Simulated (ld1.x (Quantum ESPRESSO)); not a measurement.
The numbers below are computed, except where a source is named.
Hardness and transferability of assorted potentials

Generated with ld1.x 7.5 (TM, RRKJ, ultrasoft, PAW), atompaw 4.2 or ONCVPSP 4.0.1. The cutoff is in Ry: for ld1.x and atompaw files where the sum of valence levels is converged to 10 mRy in a Bessel basis, for ONCV files where the hardest occupied wave has 1 mHa per electron of residual kinetic energy. The error is the largest all-electron minus pseudo excitation energy over each file’s own test configurations (ionisations up to +4, promotions, holes and added fractions of an electron), all of which were solved. The labels leave out finer settings (local radius, basis sizes, second energies), which also bear on the numbers. Spin-polarised tests are not counted. The rows are a selection from randomly drawn settings: files with unsolved tests, undetermined cutoffs or missed reference levels are left out.

| element | potential | cutoff (Ry) | largest error (meV) | bound ghosts |
| --- | --- | --- | --- | --- |
| He | TM, PBE, non-relativistic, rc 0.50/0.55 (sp), local s, core correction no, reference 1s2 | 180 | +2.4 | none |
| B | ultrasoft, LDA (PZ), scalar-relativistic, rc 1.60/2.10 (sp), local smoothed, core correction yes, reference 2s1.75 2p1.25 | 12 | +57 | none |
| O | TM, PBEsol, scalar-relativistic, rc 0.60/1.20/1.15 (spd), local s, core correction no, reference 2s2 2p3.75 | 200 | +308 | none |
| Mo | TM semilocal, PBEsol, scalar-relativistic, rc 2.95/1.85/1.35 (spd), local s, core correction no, reference 4p6 4d5 5s1 5p0 | 50 | +119 | none |
| Au | TM, LDA (PZ), fully relativistic, rc 1.95/3.40/2.15/3.55 (spdf), local s, core correction yes, reference 5d10 6s0.75 6p0.25 | 40 | -62 | none |
| Am | ultrasoft, PBE, scalar-relativistic, rc 2.45/2.65/2.90/1.40 (spdf), local smoothed, core correction yes, reference 5f7 6s2 6p6 6d0 7s2 7p0 | 90 | -115 | none |

Fill in the row for Os: TM, PBE, scalar-relativistic, rc 2.25/3.70/1.40 (spd), local s, core correction no, reference 5d6 6s1.75 6p0.25.

cutoff 35 Ry, largest error -57 meV, bound ghosts: none.

Fill in the row for Mo: TM, PBE, scalar-relativistic, rc 2.95/3.45/1.60 (spd), local s, core correction no, reference 4d5 5s1 5p0.

cutoff 45 Ry, largest error -524 meV, bound ghosts: none.

Time and hardware: 8 timed runs behind this needed 0.37 to 3.2 s of wall time each (median 1.6 s), on one thread (processor not recorded).
